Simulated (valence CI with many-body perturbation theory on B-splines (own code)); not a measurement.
From CI to CI+MBPT in Ra LXXXIV

Computed by relativistic CI+MBPT: three valence electrons over a frozen Dirac-Fock core [He], radial functions for each j: 11 s, 11 p, 9 d, 7 f, 5 g, 2 h, 1 i, with the one-electron correlation potential Σ1 (screened to all orders), the two-electron term Σ2, the three-electron term Σ3, Breit, model QED; selected single and double excitations, second order for the rest (own B-spline code, finite nucleus).

No measured spectrum was set against this ion. As an estimate, large intervals hold to a few tenths of a per cent, small ones and those within an open d or f shell to about a per cent.

Each rung adds one term. CI alone is the Dirac-Coulomb CI over the frozen core; QED comes last and gives the full result, which names the levels. Energies are above (2s^2 2p1/2) J=1/2 on the same rung, in Ry.

Levels are named by their leading jj configuration (3d3/2^4 stands for four electrons in 3d with j = 3/2), which in mixed levels can hold well under half, so a name can repeat and another be missing. Letters in brackets count levels of one name in rising energy.

```
                     Level  CI alone    + Σ1    + Σ2    + Σ3  + Breit    Full
        (2s 2p1/2^2) J=1/2      27.1    27.1    27.1    27.1     29.9    27.4
        (2s^2 2p3/2) J=3/2     244.8   244.9   244.9   244.9    241.8   242.0
(2s 2p1/2 2p3/2) J=3/2 [a]     264.3   264.3   264.3   264.3    263.8   261.4
    (2s 2p1/2 2p3/2) J=5/2     268.9   268.9   268.9   268.9    266.9   264.6
    (2s 2p1/2 2p3/2) J=1/2     274.6   274.6   274.5   274.5    274.1   271.7
(2s 2p1/2 2p3/2) J=3/2 [b]     275.3   275.3   275.3   275.3    274.1   271.8
     (2p1/2^2 2p3/2) J=3/2     302.9   302.8   302.8   302.8    304.6   299.8
        (2s 2p3/2^2) J=5/2     511.2   511.3   511.2   511.2    506.9   504.7
        (2s 2p3/2^2) J=1/2     520.1   520.1   520.1   520.1    517.2   515.0
        (2s 2p3/2^2) J=3/2     521.0   521.1   521.0   521.0    517.2   515.0
     (2p1/2 2p3/2^2) J=3/2     543.0   543.0   543.0   543.0    541.7   537.0
     (2p1/2 2p3/2^2) J=5/2     545.9   545.9   545.9   545.9    543.2   538.5
     (2p1/2 2p3/2^2) J=1/2     549.8   549.8   549.8   549.7    548.8   544.1
           (2p3/2^3) J=3/2     791.9   791.9   791.8   791.8    787.5   783.0
           (2s^2 3s) J=1/2    1189.3  1189.3  1189.3  1189.3   1185.4  1185.9
        (2s^2 3p1/2) J=1/2    1198.1  1198.2  1198.2  1198.2   1194.9  1194.7
   (2s 2p1/2 3s) J=1/2 [a]    1207.8  1207.8  1207.8  1207.8   1206.2  1204.3
       (2s 2p1/2 3s) J=3/2    1211.0  1211.0  1211.0  1210.9   1208.6  1206.7
   (2s 2p1/2 3s) J=1/2 [b]    1213.7  1213.7  1213.7  1213.7   1211.8  1209.8
(2s 2p1/2 3p1/2) J=1/2 [a]    1215.2  1215.3  1215.2  1215.2   1214.4  1211.6
    (2s 2p1/2 3p1/2) J=3/2    1218.5  1218.5  1218.5  1218.5   1216.7  1214.0
(2s 2p1/2 3p1/2) J=1/2 [b]    1222.6  1222.6  1222.6  1222.6   1221.5  1218.8
        (2p1/2^2 3s) J=1/2    1239.9  1239.9  1239.8  1239.8   1240.9  1236.5
     (2p1/2^2 3p1/2) J=1/2    1246.7  1246.7  1246.7  1246.7   1248.4  1243.2
        (2s^2 3p3/2) J=3/2    1270.4  1270.4  1270.4  1270.4   1266.3  1266.1
        (2s^2 3d3/2) J=3/2    1276.0  1276.0  1276.0  1276.0   1271.6  1271.3
(2s 2p1/2 3p3/2) J=3/2 [a]    1288.7  1288.7  1288.7  1288.7   1287.0  1284.4
    (2s 2p1/2 3p3/2) J=5/2    1291.9  1291.9  1291.9  1291.9   1288.8  1286.7
(2s 2p1/2 3p3/2) J=3/2 [b]    1292.5  1292.5  1292.5  1292.5   1290.1  1287.5
    (2s 2p1/2 3p3/2) J=1/2    1292.7  1292.7  1292.7  1292.7   1290.4  1287.8
(2s 2p1/2 3d3/2) J=3/2 [a]    1293.1  1293.2  1293.1  1293.1   1291.3  1288.6
```

Task: How does the ionisation energy move along the ladder, and which term matters most?

Result: CI alone 28425, + Σ1 28425, + Σ2 28425, + Σ3 28425, + Breit 28363, + QED 28359 eV. The largest step is Breit, -62 eV. NIST lists 28370 ± 190 eV (theoretical).

The calculation behind this took 1.8 min of wall time on one thread of AMD EPYC 9R14 (Zen 4). The host was shared with other jobs, which can slow a run.
